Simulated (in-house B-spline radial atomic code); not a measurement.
## Removing one electron from Fm³⁶⁺

Closed shell [Kr] 4d10 4f14 5s2 (5p1/2)2. Computed with an all-electron radial atomic-structure program (B-spline basis): Koopmans values of Dirac-Hartree-Fock plus a diagonal self-energy, in second order or with its direct term screened (direct RPA, with the hole-particle interaction, or full time-dependent Hartree-Fock), linearised in energy; no-pair Dirac-Coulomb Hamiltonian, finite nucleus. Shifts add to the Koopmans value (the ΔSCF shift is orbital relaxation alone); the final value takes TDHF screening with Breit and QED.

The shells are closed in jj coupling only; the real ground state mixes other jj configurations.

Command:
```bash
python run_mb.py task.json out
```
Settings (nuclear radius in fm, box in bohr, cutoff in hartree; a minus after a letter marks j = l - 1/2):
```
basis_form          2
Z                   100
core_configuration  [Kr] 4d10 4f14 5s2 5p-2
rms_radius          5.88517
mass_number         257
speed_of_light      137.036
box_radius          3.164
lmax                7
intervals           57
virtual_cutoff      40000.0
```

Time taken, with all properties: 48 s on 1 thread of Intel(R) Xeon(R) 6975P-C, on a shared host.

Energies in eV:

| subshell | Koopmans | ΔSCF shift | second order | direct RPA | hole-particle | TDHF | Breit + QED | final |
| --- | --- | --- | --- | --- | --- | --- | --- | --- |
| 5p1/2 | 1388.59 | -0.597 | ? | ? | ? | ? | ? | ? |
| 5s1/2 | 1474.12 | -0.622 | 1.081 | 1.272 | 1.097 | 1.106 | -2.932 | 1472.29 |

**Question.** What does the self-energy do to 5p1/2?

**Answer.** It shifts the removal energy by 1.586 eV in second order, 1.523 with direct RPA, 1.557 with the hole-particle term and 1.583 with TDHF screening (quasi-particle weight 0.996); Breit and QED add -2.703 eV. The final value is 1387.47 eV, against 1370 ± 70 eV (NIST, tabulated theory).
